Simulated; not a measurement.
Computed with an electronic-structure code on PBE0-D4/def2-TZVP structures; ΔE is electronic, products minus reactants. CCSD(T)/CBS adds triple-zeta CCSD(T) − MP2 to the extrapolated MP2 energy (def2 sets, frozen cores). DFT in def2-TZVPP. B3LYP here is the variant with VWN-RPA as its local correlation; programs differ in this. def2 core potentials past Kr. For In, Se outer-core shells are correlated without core-valence functions, which leaves a few kJ/mol of doubt a bond. Scalar relativity is left out up to krypton. One conformer a species, not always the lowest.

Reaction (redistribution): `[SH][InH2]` + `B[Se]C(C)O` → `C[CH](O)[InH][SH]` + `B[SeH]`

`[SH][InH2]`:

Z-matrix (Å, degrees):
```
In
S 1 2.389
H 1 1.712 2 116.1
H 1 1.710 2 114.1 3 -180.0
H 2 1.343 1 94.5 3 -0.0
```

`B[Se]C(C)O`:

```xyz
12

B    -1.121    1.448   -1.649
Se   -0.813    1.296    0.205
C     0.097   -0.485    0.284
C     1.317   -0.403    1.160
O    -0.752   -1.456    0.806
H    -0.751    0.584   -2.387
H    -1.688    2.422   -2.036
H     0.360   -0.685   -0.760
H     1.041   -0.122    2.178
H     2.025    0.329    0.771
H     1.801   -1.383    1.195
H    -1.517   -1.544    0.231
```

`C[CH](O)[InH][SH]`:

Cartesian coordinates in Å:
```
C 0.594 -1.574 0.070
C 0.093 -0.265 0.646
O -1.309 -0.269 0.846
In 0.708 1.500 -0.516
S -1.228 2.799 -1.077
H 0.215 -1.750 -0.942
H 0.272 -2.414 0.695
H 1.686 -1.586 0.016
H 0.517 -0.128 1.644
H -1.737 -0.473 0.010
H 2.200 2.104 -1.120
H -2.010 2.057 -0.272
```

`B[SeH]`:

```xyz
5

B    -0.244   -0.484   -0.336
Se   -0.364    1.054    0.770
H     0.812   -0.908   -0.684
H    -1.281   -0.980   -0.648
H     1.077    1.317    0.898
```

```tsv
level	ΔE (kcal/mol)	difference from CCSD(T)/CBS
r2SCAN-D4	3.6	1.2
B3LYP-D4	3.1	0.7
ωB97M-V	3.7	1.3
PBE	2.9	0.5
CCSD(T)/def2-TZVPP	3.1	0.7
HF/def2-QZVPP	5.2	2.8
MP2/def2-QZVPP	2.7	0.3
SCS-MP2/def2-QZVPP	2.9	0.5
HF/CBS(def2)	5.2	2.8
MP2/CBS(def2)	2.4	0.0
CCSD(T)/CBS	2.4	0
```

Largest T1 diagnostic among the species: 0.014.

In def2-TZVPP, CCSD(T) changes the Hartree–Fock value by −2.2 kcal/mol (the triples alone add −0.0 kcal/mol) and MP2 changes it by −2.2 kcal/mol. From PBE to PBE0 (25 % exact exchange), in def2-TZVPP and without D4, ΔE moves by +0.8 kcal/mol.

CCSD(T)/CBS has its own doubt, a few kJ/mol and more with outer-core shells, so smaller differences from it don't rank the levels.

Wall times of runs on species here (5 to 12 atoms): PBE0-D4/def2-TZVPP single point (4 runs), 1.2 to 3.7 s each on 2 to 4 threads, plus one NVIDIA H100 GPU for one of the runs; B97M-V/def2-TZVPP single point (2 runs), 3.8 to 4.7 s each on 2 threads; MP2/def2-QZVPP single point (2 runs), 4.8 to 34 s each on 2 to 4 threads, plus one NVIDIA H100 GPU for one of the runs; CCSD(T)/def2-QZVPP single point (2 runs), 2.8 s to 3.2 min each on 2 threads, plus one NVIDIA H100 GPU for one of the runs. They ran on AMD EPYC 7R13 or Arm Neoverse V1 (where recorded). Some hosts and some GPUs were shared, so the times are rough. The program was a development build.
